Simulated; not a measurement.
All-electron atom: U4+ in [Rn] 5f1 6d1 (not the ground configuration).

Method: scalar-relativistic Kohn-Sham, PBEsol, spin-polarised, spherical densities, finite nucleus; open shells are filled with parallel spins first (spin-orbit coupling, left out, can overturn this in heavy ions); Fermi nuclear charge, rms radius 5.8571 fm; computed with a radial shooting solver on a logarithmic mesh with Libxc functionals.

Energy parts (eV):
part                       energy
total                  -760605.48
kinetic                 893154.22
electron-nucleus      -1920479.90
Hartree                 279327.82
exchange-correlation    -12607.63

Orbitals (lengths in bohr, moments of r in powers of bohr; r(90%) holds 90 % of the orbital's charge):
orbital	occ.	eigenvalue (eV)	r(90%)
1s up	1	-115926.4	0.0253
1s down	1	-115926.4	0.0253
2s up	1	-21715.16	0.0896
2s down	1	-21715.13	0.0896
2p up	3	-18065.43	0.0874
2p down	3	-18065.41	0.0874
3s up	1	-5517.035	0.217
3s down	1	-5516.919	0.217
3p up	3	-4503.204	0.228
3p down	3	-4503.084	0.228
3d up	5	-3619.584	0.214
3d down	5	-3619.480	0.214
4s up	1	-1438.914	0.458
4s down	1	-1438.819	0.458
4p up	3	-1107.440	0.498
4p down	3	-1107.356	0.498
4d up	5	-772.7099	0.530
4d down	5	-772.6161	0.530
4f up	7	-417.9191	0.549
4f down	7	-417.7873	0.549
5s up	1	-354.4677	0.940
5s down	1	-354.0345	0.940
5p up	3	-251.6338	1.07
5p down	3	-251.0893	1.06
5d up	5	-142.8190	1.27
5d down	5	-142.1527	1.27
5f up	1	-44.1820	1.99
5f down	0	-43.2970	1.98
6s up	1	-88.0078	2.01
6s down	1	-87.0665	2.01
6p up	3	-61.3136	2.41
6p down	3	-60.2732	2.41
6d up	1	-34.7873	3.27
6d down	0	-33.6958	3.29

The highest occupied level is 6d up at -34.787 eV. The configuration is held as typed, so some empty levels lie below it. The electron density at the nucleus is 6.757e+06 e/bohr^3 (large components only).

Time and hardware: the calculation behind this needed 0.34 s of wall time on one thread (processor not recorded).
